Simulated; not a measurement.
Results of a calculation; reference values are marked as such.
Exchange energies: the exact (Fock) value of the Kohn-Sham orbitals and density-functional approximations, as 100 (|E| - |E exact|)/|E exact|, negative where the magnitude is too small. Species: Ga+ [Ar] 3d10 4s2; N3+ [He] 2s2. Level of theory: non-relativistic Kohn-Sham, exchange-only PBE, spin-polarised, spherical densities, point nucleus (a radial shooting solver on a logarithmic mesh with Libxc functionals). Every spin shell is full or empty, so the densities are truly spherical. Functionals are evaluated on that one density, not self-consistently.

| functional | Ga+ | N3+ |
|---|---|---|
| exact (hartree) | -73.1345 | -5.12264 |
| LDA | -5.63 | -12.75 |
| B88 | +0.35 | -0.13 |
| PBE | -0.13 | -0.93 |
| RPBE | +0.16 | +0.62 |
| PW86 | +0.43 | +0.76 |
| OPTX | +1.00 | 0.00 |
| WC | -0.76 | -2.98 |
| AM05 | -5.12 | -10.06 |
| SOGGA | -2.41 | -5.37 |
| MS2 | -0.13 | +0.57 |
| Tao-Mo | -0.34 | +0.68 |
| TASK | -2.44 | -2.87 |

Of two timed runs behind this, the shorter took 0.12 s of wall time and the longer 0.26 s, on one thread (processor not recorded).
